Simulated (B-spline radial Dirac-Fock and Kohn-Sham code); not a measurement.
Model: configuration-average Dirac-Fock orbitals. Program: a radial finite-basis atomic code.

**Question.** This computed X-ray form factor belongs to an atom or ion in its tabulated ground configuration. Which?

| sin θ/λ (Å⁻¹) | f₀ |
| --- | --- |
| 0.1 | 86.675 |
| 0.2 | 80.636 |
| 0.4 | 65.317 |
| 0.7 | 48.341 |
| 1 | 37.877 |
| 1.1 | 35.200 |
| 1.2 | 32.784 |
| 1.4 | 28.530 |
| 4 | 9.733 |

**Answer.** Bk⁸⁺, with 89 electrons in [Xe] 4f14 5d10 5f6 6s2 6p3. f₀ tends to the number of electrons as s goes to zero, which the first rows give only roughly, and the rate of fall reflects the nuclear charge, 97.
